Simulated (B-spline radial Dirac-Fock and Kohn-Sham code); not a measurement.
# X-ray form factors of berkelium in several charge states

Level of theory: Dirac-Fock orbitals of the configuration average with a finite nucleus; a radial atomic solver.

Configurations: Bk³⁷⁺ [Kr] 4d10 4f14; Bk³⁸⁺ [Kr] 4d10 4f13; Bk⁴¹⁺ [Kr] 4d10 4f10; Bk⁴⁵⁺ [Kr] 4d10 4f6; Bk⁴⁷⁺ [Kr] 4d10 4f4. The first column is f₀ of Bk³⁷⁺, the others are differences from it.

| s (Å⁻¹) | Bk³⁷⁺ | Δ Bk³⁸⁺ | Δ Bk⁴¹⁺ | Δ Bk⁴⁵⁺ | Δ Bk⁴⁷⁺ |
| --- | --- | --- | --- | --- | --- |
| 0 | 60.000 | -1.000 | -4.000 | -8.000 | -10.000 |
| 0.05 | 59.927 | -0.997 | -3.989 | -7.979 | -9.975 |
| 0.1 | 59.710 | -0.988 | -3.956 | -7.917 | -9.900 |
| 0.15 | 59.351 | -0.974 | -3.901 | -7.815 | -9.776 |
| 0.2 | 58.853 | -0.954 | -3.826 | -7.674 | -9.605 |
| 0.25 | 58.222 | -0.929 | -3.731 | -7.496 | -9.389 |
| 0.3 | 57.463 | -0.900 | -3.618 | -7.283 | -9.131 |
| 0.35 | 56.586 | -0.866 | -3.489 | -7.040 | -8.835 |
| 0.4 | 55.598 | -0.828 | -3.345 | -6.768 | -8.504 |
| 0.45 | 54.508 | -0.787 | -3.188 | -6.471 | -8.143 |
| 0.5 | 53.327 | -0.744 | -3.021 | -6.154 | -7.756 |
| 0.6 | 50.737 | -0.651 | -2.664 | -5.472 | -6.924 |
| 0.7 | 47.916 | -0.555 | -2.290 | -4.755 | -6.045 |
| 0.8 | 44.956 | -0.459 | -1.917 | -4.032 | -5.156 |
| 0.9 | 41.943 | -0.369 | -1.559 | -3.330 | -4.289 |
| 1 | 38.954 | -0.285 | -1.226 | -2.672 | -3.472 |
| 1.1 | 36.057 | -0.211 | -0.928 | -2.074 | -2.725 |
| 1.2 | 33.306 | -0.148 | -0.670 | -1.546 | -2.061 |
| 1.4 | 28.386 | -0.053 | -0.275 | -0.720 | -1.008 |
| 1.6 | 24.359 | +0.003 | -0.031 | -0.182 | -0.307 |

Values without a named source are computed, but for edge energies of neutral atoms, which are taken from tables.
